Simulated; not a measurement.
## Appearance energy of a fragment ion: CH8OSi2 → [SiH3]+ + CH5OSi + e⁻

Species: CH8OSi2 `CO[SiH2][SiH3]`, singlet; [SiH3]+ `[SiH3+]`, singlet; CH5OSi `CO[SiH2]`, doublet. 

Shapes, held fixed at every level: PBE0-D4/def2-TZVP. Flexible molecules stand in one conformer, not always the lowest. Programs: an electronic-structure code. Electronic energies: no zero-point or thermal term.

```
               level                    kind  ΔE (eV)  less CCSD(T)/CBS estimate core time (sum over the molecules)
         HF/def2-SVP            Hartree–Fock   +10.12                      -1.42                                  –
   PBE-D4/def2-TZVPP                     GGA   +11.47                      -0.07                               19 s
r2SCAN-D4/def2-TZVPP                meta-GGA   +11.48                      -0.06                               34 s
 B3LYP-D4/def2-TZVPP           global hybrid   +11.43                      -0.11                               33 s
  PBE0-D4/def2-TZVPP           global hybrid   +11.52                      -0.02                               22 s
  wB97M-V/def2-TZVPP  range-separated hybrid   +11.41                      -0.13                               81 s
      MP2/def2-TZVPP     perturbation theory   +11.29                      -0.25                                  –
CCSD(T)/CBS estimate   coupled cluster or CI   +11.54                       0.00                             12 min
```

The highest level, CCSD(T)/CBS estimate, gives ΔE = +11.54 eV; the levels span +10.12 to +11.54. The column of differences is taken from that level and isn't an error. No measured value is set beside it here. Open shells run unrestricted unless RO is named. The CBS estimate extrapolates MP2 from def2-TZVPP and def2-QZVPP and adds CCSD(T) − MP2 in the triple-zeta set, cores frozen. The onset seen in experiment also holds zero-point changes and kinetic shifts. Core time is wall time times threads, on shared x86 and Arm servers, and rough.

Timing: 24 of the runs behind this (inputs of 4 to 12 atoms) needed 0.15 s to 2.9 min of wall time each (median 3.7 s), on 2 to 4 threads (processor not recorded). Of these: PBE-D4/def2-TZVPP single point (3 runs), 0.3 to 3.3 s each; CCSD(T)/def2-SVP single point (3 runs), 0.15 to 4.1 s each; wB97M-V/def2-TZVPP single point (3 runs), 0.8 to 15 s each; PBE0-D4/def2-TZVP vibrational analysis (3 runs), 2 s to 2.9 min each. The times give a sense of scale, and aren't a controlled comparison. The program was a development build.
